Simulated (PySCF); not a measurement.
Screening by computed properties: pick the candidate that meets the target.

Each SMILES stands for a single optimised conformer of the isolated species, non-relativistic unless stated; the electronic structure was computed with PySCF and density fitting.

The conformers computed, where there is a choice (atom-mapped SMILES and torsion angles):
- `[F:1][C@@H:2]1[CH2:3][C@@H:4]1[CH2:5][O:6][C@H:7]1[O:8][CH2:9][SiH2:10]1`: C3–C4–C5–O6 78°, C4–C5–O6–C7 78°, C5–O6–C7–O8 58°
- `[CH2:1]=[CH:2]/[CH:3]=[C:4](/[O:5][CH3:6])[CH:7]([F:8])[F:9]`: C1–C2–C3–C4 179°, C3–C4–O5–C6 0°, C3–C4–C7–F8 60°
- `[CH3:1][C:2](=[O:3])[O:4][Si@@H:5]([F:6])[CH:7]1[CH2:8][CH2:9][CH2:10]1`: C1–C2–O4–Si5 179°, C2–O4–Si5–F6 -178°, O4–Si5–C7–C8 -62°
- `[CH3:1][C:2]1=[C:3]([F:4])[P@:5]1(=[O:6])[CH2:7][CH:8]([CH3:9])[CH3:10]`: C3–P5–C7–C8 107°, P5–C7–C8–C9 178°
- `[CH:1]#[C:2][Si:3]([NH2:4])([NH2:5])[N:6]([SiH3:7])[SiH3:8]`: C2–Si3–N6–Si7 90°, H–N4–Si3–C2 51°, H–N4–Si3–C2 -176°, H–N5–Si3–C2 -155°, H–N5–Si3–C2 67°

The conformers of `FC(F)(F)P1CCSCC1` and `N#CCC1SCCCS1` aren't listed.

**Question.** Wanted: HOMO energy between -8 eV and -7.4 eV (PBE0/pcSseg-1) and HOMO–LUMO gap above 7.6 eV (PBE0/pcSseg-1), at GFN2-xTB geometries. Which candidate meets both?
A. `N#CCC1SCCCS1`
B. `O(C(=O)C)[Si@@H](F)C1CCC1`
C. `FC(F)(F)P1CCSCC1`
D. `[SiH3]N([SiH3])[Si](N)(C#C)N`
E. `F[C@@H]1C[C@@H]1CO[C@H]1OC[SiH2]1`
F. `C=C/C=C(/OC)C(F)F`
G. `CC1=C(F)[P@]1(=O)CC(C)C`

**Answer.** G. Computed values:
```
                          species  HOMO energy  HOMO–LUMO gap
        O(C(=O)C)[Si@@H](F)C1CCC1     -8.12 eV        8.14 eV
          CC1=C(F)[P@]1(=O)CC(C)C     -7.64 eV        7.66 eV
F[C@@H]1C[C@@H]1CO[C@H]1OC[SiH2]1     -7.46 eV        7.35 eV
     [SiH3]N([SiH3])[Si](N)(C#C)N     -7.31 eV        7.45 eV
                 FC(F)(F)P1CCSCC1     -6.73 eV        6.80 eV
                     N#CCC1SCCCS1     -6.57 eV        6.38 eV
                C=C/C=C(/OC)C(F)F     -6.39 eV        5.54 eV
```

Cost: 7 timed runs behind this (PBE0/pcSseg-1 NMR shielding; inputs of 17 to 22 atoms) took 39 s to 2.6 min of wall time each (median 52 s), on one thread of Arm Neoverse N1 or Arm Neoverse V1 (where recorded). Some hosts were shared, so the times are rough.
